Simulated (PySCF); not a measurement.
Frontier orbitals and the lowest excitations

1,1,2,2-tetrabromoethane, C2H2Br4.
Atom-mapped SMILES: `[Br:1][CH:2]([Br:3])[CH:4]([Br:5])[Br:6]` (hydrogens: H7 on C2; H8 on C4)

Geometry (PBE0-D3(BJ)/def2-TZVP, Å), atoms numbered from 1 in this order:
```
atom  x, y, z in Å
Br1    2.0140    0.6926   -0.9326
C2     0.6804   -0.3532    0.0011
Br3    1.2757   -0.6639    1.8155
C4    -0.6632    0.3474   -0.0119
Br5   -1.9959   -0.7064    0.9142
Br6   -1.2582    0.6694   -1.8238
H7     0.6314   -1.3206   -0.4901
H8    -0.6160    1.3115    0.4859
```

Computed, not measured: PySCF, TDDFT CAM-B3LYP/aug-cc-pVTZ, vertical, gas phase, core orbitals frozen in the response. Isolated species at its PBE0-D3(BJ)/def2-TZVP geometry (one conformer only). Relativistic effects, spin–orbit coupling among them, are left out although an element past zinc is present.

Frontier orbitals with the atoms that hold most of them (Löwdin shares over 4%, at most four atoms; ? is withheld):

```
orbital  ε (eV)                               atoms
 HOMO-3  -10.13  Br3 21%, Br5 21%, Br6 19%, Br1 19%
 HOMO-2   -9.94  Br5 20%, Br3 20%, Br1 18%, Br6 18%
 HOMO-1   -9.88  Br1 23%, Br6 23%, Br5 21%, Br3 20%
   HOMO   -9.06                                   ?
   LUMO   -0.40                                   ?
 LUMO+1   -0.23  Br6 17%, Br1 17%, Br3 16%, Br5 16%
 LUMO+2   -0.19  Br5 17%, Br3 17%, Br6 17%, Br1 17%
```

(1) Give the leading atoms of the LUMO.

(2) Give the leading atoms of the HOMO.

(3) How does S1 compare with the orbital gap of 8.66 eV?

(4) One configuration dominates each of S1 and S3. Which, and how do the shares of the two leading atoms of either orbital change from the occupied to the empty one?

Results:

(1) Br1 (bonded to C) 19%; Br5 (bonded to C) 19%; Br3 (bonded to C) 18%; Br6 (bonded to C) 18%.

(2) Br1 (bonded to C) 23%; Br6 (bonded to C) 23%; Br5 (bonded to C) 23%; Br3 (bonded to C) 23%.

(3) S1 is at 5.31 eV (f = 0.018), 3.35 eV below the gap, made of HOMO→LUMO (78%). 

(4) 
- S1 (5.31 eV, f 0.018), HOMO→LUMO (78%): Br1 23% → 19%, Br6 23% → 18%, Br5 23% → 19%
- S3 (5.55 eV, f 0.0027), HOMO→LUMO+1 (80%): Br1 23% → 17%, Br6 23% → 17%

Time: 3.3 min; peak memory 2.2 GiB. Hardware: an Arm Neoverse V1 with one thread, shared host with 32 logical CPUs at a one-minute load of 11.
